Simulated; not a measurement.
Reactions of `N[Si]Cl`.

Isolated molecules relaxed with PBE0-D4/def2-TZVP; ΔE leaves out vibrations. CBS: MP2 limit from def2 TZ/QZ plus the TZ coupled-cluster correction, frozen cores. Small cases extrapolate CCSD(T) itself. Functionals use def2-TZVPP. B3LYP here is the variant with VWN-RPA as its local correlation; programs differ in this. Elements past krypton have def2 core potentials. For Br, Ge, In, Mg, Mo outer-core shells are correlated without core-valence functions, which leaves a few kJ/mol of doubt a bond. Scalar relativity is left out up to krypton. Each species was taken in one conformer, which may not be the lowest.

| reaction | r2SCAN-D4 (kJ/mol) | B3LYP-D4 (kJ/mol) | CCSD(T)/CBS(def2) (kJ/mol) |
| --- | --- | --- | --- |
| `N[Si]Cl` + `CC(C)(C)O` → `CC(C)(C)O[Si]Cl` + NH₃ | -33 | -41 | -34 |
| `N[Si]Cl` + `[SiH3]N[SiH3]` → `[SiH3]N([SiH3])[Si]Cl` + NH₃ | 1 | -1 | -3 |
| `N[Si]Cl` + `[OH][Mo](=[S])(=[S])[Cl]` → `N[Si]O` + `[S]=[Mo](=[S])([Cl])[Cl]` | -16 | -21 | -28 |
| `N[Si]Cl` + `ClC1O[SiH2]1` → `Cl[Si]Cl` + `NC1O[SiH2]1` | -27 | -28 | -25 |
| `N[Si]Cl` + HBr → `N[Si]Br` + HCl | 0 | 0 | -1 |
| `N[Si]Cl` + `C[NH][In]([CH3])[Cl]` → `C[Si]N` + `C[NH][In]([Cl])[Cl]` | 25 | 26 | 25 |
| `N[Si]Cl` + `OBN([SiH3])[SiH3]` → `[SiH3]N([SiH3])[Si]Cl` + `NBO` | -4 | -7 | -4 |
| `N[Si]Cl` + `F[CH2][GeH3]` → `[SiH]Cl` + `N[CH](F)[GeH3]` | 168 | 165 | 166 |
| `N[Si]Cl` + `C[CH](C)[Mg][Cl]` → `CC(C)[Si]N` + `[Cl][Mg][Cl]` | -82 | -76 | -80 |
| `N[Si]Cl` + H₂ → `N[SiH]` + HCl | 131 | 125 | 125 |

Largest T1 diagnostic: 0.024, for `[OH][Mo](=[S])(=[S])[Cl]`.

Extrapolated directly: `N[Si]Cl` + H₂ → `N[SiH]` + HCl.

Wall-clock times of runs on species here (2 to 16 atoms): PBE0-D4/def2-TZVPP single point (28 runs), 0.05 to 7.5 s each on 2 to 4 threads, plus one NVIDIA H100 GPU for 2 of the runs; PBE0-D4/def2-TZVP vibrational analysis (24 runs), 0.15 s to 3.3 min each on 2 to 4 threads, plus one NVIDIA H100 GPU for one of the runs. They ran on various AMD EPYC, Arm Neoverse and Intel Xeon processors (where recorded). Some hosts and some GPUs were shared with other jobs. The program was a development build.
